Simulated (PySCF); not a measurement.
Work out the structure from these simulated measurements.

Formula: C4H12ClNSi3.

* 13C NMR: chemical shifts (computed TMS as zero) by class: 94.2 (1 C), 82.4 (1 C), 41.7 (1 C), 5.0 (1 C) ppm [GIAO PBE0/pcSseg-1]
* Rotational structure: rotational constants A, B, C: 0.854, 0.604, 0.419 GHz [GFN2-xTB]
* NMR, other nuclei: isotropic shieldings of nuclei other than C and H, by class: 272 (1 N), 382 (1 Si), 400 (2 Si), 1007 (1 Cl) ppm [GIAO PBE0/pcSseg-1]
* Dipole: 1.44 D [PBE0/pcSseg-1]
* 1H NMR: chemical shifts (computed TMS as zero) by class: 5.00 (1 H), 4.99 (1 H), 4.67 (6 H), 3.57 (1 H), 2.16 (3 H) ppm [GIAO PBE0/pcSseg-1]

Electronic properties: PySCF, gas phase, density fitting. Levels stand in brackets. One conformer (not necessarily the lowest) at the GFN2-xTB geometry, without solvent, vibrations or thermal averaging. NMR values are class means; diastereotopic atoms form classes of their own.

Task: Propose a structure and show how it fits.

Result: Numbering: `[CH3:1][C:2]#[C:3][C@@H:4]([SiH2:5][Cl:6])[N:7]([SiH3:8])[SiH3:9]`. Its formula, C4H12ClNSi3, gives 2 degrees of unsaturation: 0 rings and 2 π bonds in the structure found. 4 carbons fall into 4 classes; from least to most shielded: alkyne carbon [C2] (94.2 ppm), alkyne carbon [C3] (82.4 ppm), sp3 carbon bound to nitrogen [C4] (41.7 ppm), propargylic carbon [C1] (5.0 ppm). Hydrogen classes from least to most shielded: 1 H on a chlorine-bound silicon, Si5 (5.00 ppm), 1 H on a chlorine-bound silicon, Si5 (4.99 ppm), 6 H on 2 SiH3 silicons, Si8/Si9 (4.67 ppm), 1 H on an sp3 carbon bound to nitrogen, C4 (3.57 ppm), 3 H on a propargylic carbon, C1 (2.16 ppm). The other shieldings belong to: 272 ppm, nitrogen bridging silicon atoms [N7]; 382 ppm, chlorine-bound silicon [Si5]; 400 ppm, SiH3 silicon [Si8/Si9]; 1007 ppm, silicon-bound chlorine [Cl6]. The optimised geometry has point group C1 and is an asymmetric top. Structure: `CC#C[C@@H]([SiH2]Cl)N([SiH3])[SiH3]`. Computed isomers that give other values at the same levels: `C=C/C=C/[SiH2]N([SiH3])[SiH2]Cl` (13C chemical shifts (computed TMS as zero) by class: 159.6 (1 C), 146.8 (1 C), 131.6 (1 C), 129.1 (1 C) ppm); `C=C(C)[Si@]1(Cl)C[SiH2]N1[SiH3]` (13C chemical shifts (computed TMS as zero) by class: 151.2 (1 C), 139.0 (1 C), 24.5 (1 C), 9.6 (1 C) ppm); `CC#C[Si@@H](C)N([SiH3])[SiH2]Cl` (13C chemical shifts (computed TMS as zero) by class: 111.6 (1 C), 87.2 (1 C), 5.8 (1 C), 2.0 (1 C) ppm). The assignments are read from this structure; whether some other isomer fits the data as well wasn't checked. The mirror image fits equally.

Conformer computed: `[CH3:1][C:2]#[C:3][C@@H:4]([SiH2:5][Cl:6])[N:7]([SiH3:8])[SiH3:9]`: C3–C4–Si5–Cl6 -61°, C3–C4–N7–Si8 136°.

Run times: 4 timed runs behind this (PBE0/pcSseg-1 NMR shielding; inputs of 21 atoms) took 65 to 67 s of wall time each, on one thread of Arm Neoverse V1. The hosts were shared with other jobs, which can slow a run.
